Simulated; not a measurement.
Initial-state core-level shifts of the seaborgium ion Sg3+ when its valence configuration changes from [Rn] 5f14 6d3. Method: Dirac Kohn-Sham, LDA (Slater exchange, Perdew-Wang correlation), spin-unpolarised, spherical densities, finite nucleus; open shells fill j = l - 1/2 first; Fermi nuclear charge, rms radius 5.97 fm (estimated from 0.836 A^(1/3) + 0.57 fm); computed with a radial shooting solver on a logarithmic mesh with Libxc functionals. Shifts are changes of the shell-averaged eigenvalues in eV (positive: less bound); the change of the density at the nucleus, which sets a Mossbauer isomer shift, is in e/bohr^3, on a base of 2.043e+07.

valence                1s       2p       4f       6s  density at nucleus
5f14 6d2 7p1       -3.375   -3.506   -3.449   -3.394                +210
5f13 6d3 7p1      -10.206  -10.729  -11.233   -7.704                +654
5f12 6d5          -14.178  -14.962  -16.074   -8.878                +904
5f13 6d2 7s1 7p1  -12.718  -13.388  -13.807  -10.181               +1924
5f13 6d3 7s1       -9.199   -9.720  -10.210   -6.708               +1626
5f12 6d2 7s2 7p1  -22.466  -23.729  -24.625  -17.040               +3870
5f12 6d3 7p2      -20.755  -21.860  -22.876  -15.419               +1382
5f14 6d2 7s1       -2.350   -2.479   -2.411   -2.379               +1140
5f14 6d2.5 7s0.5   -1.165   -1.228   -1.196   -1.182                +559

Timing: 10 timed runs behind this took 0.27 to 0.29 s of wall time each (median 0.28 s), on one thread (processor not recorded).
